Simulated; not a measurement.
All-electron atom: the berkelium ion Bk16+ in [Hg] 5f1.

Method: scalar-relativistic Kohn-Sham, LDA (Slater exchange, VWN5 correlation), spin-polarised, spherical densities, finite nucleus; open shells are filled with parallel spins first (spin-orbit coupling, left out, can overturn this in heavy ions); Fermi nuclear charge, rms radius 5.82 fm (estimated from 0.836 A^(1/3) + 0.57 fm); computed with a radial shooting solver on a logarithmic mesh with Libxc functionals.

Energy parts (hartree):
part                       energy
total                 -31959.5757
kinetic                38437.6115
electron-nucleus      -80760.2390
Hartree                10855.0594
exchange-correlation    -492.0075

Orbitals (lengths in bohr, moments of r in powers of bohr; r(max) is where P^2 peaks; r(90%) holds 90 % of the orbital's charge):
\begin{tabular}{lrrrrrr}
orbital & occ. & eigenvalue (hartree) & r(90%) & r(max) & <r^2> & <1/r> \\ \hline
1s up & 1 & -4861.094 & 0.0235 & 0.007367 & 0.0002250 & 135.1 \\
1s down & 1 & -4861.094 & 0.0235 & 0.007367 & 0.0002250 & 135.1 \\
2s up & 1 & -937.2909 & 0.0828 & 0.04447 & 0.003336 & 31.90 \\
2s down & 1 & -937.2904 & 0.0828 & 0.04447 & 0.003336 & 31.90 \\
2p up & 3 & -766.2633 & 0.0819 & 0.03858 & 0.003070 & 25.85 \\
2p down & 3 & -766.2629 & 0.0819 & 0.03858 & 0.003070 & 25.85 \\
3s up & 1 & -249.2712 & 0.201 & 0.1263 & 0.02138 & 11.70 \\
3s down & 1 & -249.2635 & 0.201 & 0.1263 & 0.02138 & 11.70 \\
3p up & 3 & -202.3694 & 0.212 & 0.1304 & 0.02341 & 10.02 \\
3p down & 3 & -202.3614 & 0.212 & 0.1304 & 0.02341 & 10.02 \\
3d up & 5 & -164.7953 & 0.200 & 0.1068 & 0.01958 & 9.236 \\
3d down & 5 & -164.7888 & 0.200 & 0.1068 & 0.01958 & 9.236 \\
4s up & 1 & -73.80681 & 0.420 & 0.2802 & 0.09737 & 5.134 \\
4s down & 1 & -73.80127 & 0.420 & 0.2802 & 0.09737 & 5.133 \\
4p up & 3 & -58.48689 & 0.459 & 0.3020 & 0.1152 & 4.453 \\
4p down & 3 & -58.48166 & 0.459 & 0.3020 & 0.1152 & 4.453 \\
4d up & 5 & -44.19035 & 0.486 & 0.3044 & 0.1246 & 4.024 \\
4d down & 5 & -44.18453 & 0.486 & 0.3044 & 0.1245 & 4.024 \\
4f up & 7 & -29.47927 & 0.492 & 0.2609 & 0.1191 & 3.691 \\
4f down & 7 & -29.47117 & 0.492 & 0.2610 & 0.1190 & 3.691 \\
5s up & 1 & -25.28629 & 0.835 & 0.5711 & 0.3938 & 2.390 \\
5s down & 1 & -25.26155 & 0.834 & 0.5709 & 0.3934 & 2.391 \\
5p up & 3 & -20.28641 & 0.939 & 0.6346 & 0.4938 & 2.066 \\
5p down & 3 & -20.25658 & 0.938 & 0.6344 & 0.4934 & 2.067 \\
5d up & 5 & -15.26716 & 1.07 & 0.7019 & 0.6291 & 1.781 \\
5d down & 5 & -15.23372 & 1.07 & 0.7015 & 0.6287 & 1.782 \\
5f up & 1 & -10.36061 & 1.30 & 0.8027 & 0.8896 & 1.449 \\
5f down & 0 & -10.32553 & 1.30 & 0.8022 & 0.8901 & 1.449 \\
6s up & 1 & -11.54858 & 1.55 & 1.104 & 1.395 & 1.215 \\
6s down & 1 & -11.51722 & 1.55 & 1.105 & 1.397 & 1.213 \\
\end{tabular}

The highest occupied level is 5f up at -281.93 eV. Summed over all electrons, <r^2> = 17.92 bohr^2, which gives a Langevin (diamagnetic) susceptibility term of -14.2 x 10^-6 cm^3/mol. The density falls to 0.001 e/bohr^3 at r = 2.13 bohr. Spin moment in Bohr magnetons: 1. The electron density at the nucleus is 1.05e+07 e/bohr^3 (large components only).

Time and hardware: the run behind this took 0.32 s of wall time on one thread (processor not recorded).
